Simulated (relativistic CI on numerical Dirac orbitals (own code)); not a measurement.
**What each ingredient does to the levels of Ra67+**

Base calculation: Dirac-Coulomb-Breit CI, KLI orbitals optimised for each configuration, model QED (radiative potential, 1s self-energy scaled to tabulated hydrogen-like ionisation energies), unscaled Slater integrals.

Configurations in the expansion (outside the closed core [Ne]): 3s²3p⁶3d³, 3s²3p⁵3d⁴, 3s3p⁶3d⁴, 3s²3p⁶3d²4s, 3s²3p⁶3d²4p, 3s²3p⁶3d²4d, 3s²3p⁵3d³4s, 3s²3p⁶3d²4f, 3s²3p⁵3d³4p, 3s3p⁶3d³4s, 3s²3p⁶3d4s4p, 3p⁶3d⁴4p, 3s3p⁶3d³4p, 3s²3p⁶3d²5s, 3s²3p⁶3d²5p, 3s²3p⁶3d4p4d, 3s²3p⁶3d²5d, 3s²3p⁶3d²5f, 3s²3p⁶3d²5g, 3s3p⁶3d²4s4p, 3s²3p⁶3d²6s, 3p⁶3d⁵, 3p⁵3d⁶, 3p⁵3d⁵4s, 3s²3p⁶3d4s², 3s²3p⁶4s²4p, 3s²3p⁶4s²4d, 3p⁶3d⁴4s, 3p⁵3d⁴4s², 3s²3p⁶3d4s4d, 3s²3p⁶4s4p4d, 3s²3p⁶4s4d², 3s²3p⁵3d4s²4d, 3s²3p⁶3d4p², 3s²3p⁶4s4p², 3s²3p⁶4p³, 3s²3p⁶4p²4d, 3s²3p⁵3d4s4p², 3s²3p⁶3d4d², 3s²3p⁶4p4d², 3s²3p⁶4d³, 3s²3p⁵3d4s4d², 3s3p⁶3d²4s², 3s3p⁶3d4s²4p, 3s3p⁶3d4s²4d. Double excitations out of closed p, d and f shells are left out; levels of such configurations are missing from the list, as are those of other unlisted configurations, and high levels can miss mixing partners. These lack a partner that the ground configuration has and come out too high: 3s²3p⁵3d³4p.

Variants: (1) QED terms removed; (2) only the first configuration. Shifts of the energy above 3s²3p⁶3d³ ²D3/2, in eV, for the lowest level and the first level of each name with at least 55 % of one term (blank where a level changes its place among those of its configuration and J or its character, or is not in the variant):

| Level | Base | Δ(1) | Δ(2) |
| --- | --- | --- | --- |
| 3s²3p⁶3d³ ²D3/2 | 0.000 | 0.000 | 0.000 |
| 3s²3p⁶3d³ ⁴F5/2 | 155.984 | -0.399 | -0.162 |
| 3s²3p⁶3d³ ⁴P1/2 | 170.726 | -0.396 | +0.089 |
| 3s²3p⁶3d³ ⁴F7/2 | 322.563 | -0.797 | -0.255 |
| 3s²3p⁶3d³ ²H11/2 | 339.663 | -0.799 | -0.424 |
| 3s²3p⁶3d³ ²P1/2 | 339.938 | -0.795 | +0.044 |
| 3s²3p⁶3d³ ²F7/2 | 352.442 | -0.794 | +0.067 |
| 3s²3p⁵3d⁴ ²K°15/2 | 687.847 | +1.014 |  |
| 3s²3p⁵3d⁴ ²I°13/2 | 700.593 | +1.013 |  |

At this charge energies of transitions that change n are usually good to better than 1 %, and those within a shell (Δn = 0) to a few per cent.

Ionisation energy from the two ground configurations alone: base 7893.71 eV. The NIST ASD value (theoretical) is 7890 eV.

LS names give the leading component of a level, which can be under half, so a name can repeat, a term be missing and a line seem to break the LS rules.

Time and hardware: 3 timed runs behind this took 0.04 to 3.7 s of wall time each, on one thread of Intel Xeon 6975P-C (Granite Rapids). The hosts were shared with other jobs, which can slow a run.
